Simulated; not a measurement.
Species: the krypton ion Kr4+. Configuration: [Ar] 3d10 4s2 4p2 (the NIST ground configuration). Calculated with a radial shooting solver on a logarithmic mesh with Libxc functionals: Dirac Kohn-Sham, AM05, spin-unpolarised, spherical densities, finite nucleus; open shells fill j = l - 1/2 first; Fermi nuclear charge, rms radius 4.1884 fm.

X-ray form factor f0, the Fourier transform of the density (f0(0) = 32):

sin(theta)/lambda (1/angstrom)  f0 (electrons)
0.05                                    31.691
0.1                                     30.817
0.15                                    29.510
0.2                                     27.943
0.25                                    26.274
0.3                                     24.619
0.4                                     21.570
0.5                                     18.908
0.6                                     16.550
0.8                                     12.603
1                                        9.755
1.25                                     7.584
1.5                                      6.394
2                                        5.061

Time and hardware: the run behind this took 0.09 s of wall time on one thread (processor not recorded).
